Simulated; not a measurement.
Reactions of `CS[Si](F)(F)F`.

Gas-phase electronic energies from the program, PBE0-D4/def2-TZVP geometries. CCSD(T)/CBS is the MP2 limit (def2-TZVPP, def2-QZVPP) plus CCSD(T) − MP2 in def2-TZVPP, frozen cores. This one scheme is used for every species. DFT in def2-TZVPP. B3LYP here is the variant with VWN-RPA as its local correlation; programs differ in this. Elements past krypton have def2 core potentials. For Br, In outer-core shells are correlated without core-valence functions, which leaves a few kJ/mol of doubt a bond. Scalar relativity is left out up to krypton. Each species was taken in one conformer, which may not be the lowest.

| reaction | CCSD(T)/CBS(def2) (eV) |
| --- | --- |
| `CS[Si](F)(F)F` + NH₃ → `N[Si](F)(F)F` + CH₃SH | ? |
| `CS[Si](F)(F)F` + HBr → `F[Si](F)(F)Br` + CH₃SH | -0.27 |
| `CS[Si](F)(F)F` + `CN[Si](F)(F)OC` → `CN[Si](F)(F)F` + `CO[Si](F)(F)SC` | -0.04 |
| `CS[Si](F)(F)F` + `[NH]1[AlH][SiH2]1` → `C[N]1[AlH][SiH2]1` + `F[Si](F)(F)S` | 0.23 |
| `CS[Si](F)(F)F` + `F[Si](F)(F)S` → `F[Si](F)(F)S[Si](F)(F)F` + CH₃SH | 0.08 |
| `CS[Si](F)(F)F` + `[NH2][In]([OH])[SH]` → `C[O][In]([NH2])[SH]` + `F[Si](F)(F)S` | ? |
| `CS[Si](F)(F)F` + `O[SiH](O)O` → `O[SiH](O)O[Si](F)(F)F` + CH₃SH | -0.80 |

(1) Fill in the missing values. (An estimate is asked.)

Largest T1 diagnostic: 0.015, for `[NH2][In]([OH])[SH]`.

## Answers

(1) The program gave: `CS[Si](F)(F)F` + NH₃ → `N[Si](F)(F)F` + CH₃SH: -0.16 eV; `CS[Si](F)(F)F` + `[NH2][In]([OH])[SH]` → `C[O][In]([NH2])[SH]` + `F[Si](F)(F)S`: +0.53 eV.

Wall times of runs on species here (2 to 14 atoms): PBE0-D4/def2-TZVPP single point (17 runs), 0.35 to 8.5 s each on 2 to 4 threads, plus one NVIDIA H100 GPU for 4 of the runs; PBE0-D4/def2-TZVP vibrational analysis (15 runs), 3.5 s to 6.7 min each on 2 to 4 threads, plus one NVIDIA H100 GPU for 2 of the runs. They ran on various AMD EPYC, Arm Neoverse and Intel Xeon processors (where recorded). Some hosts and some GPUs were shared, and the program was a development build.
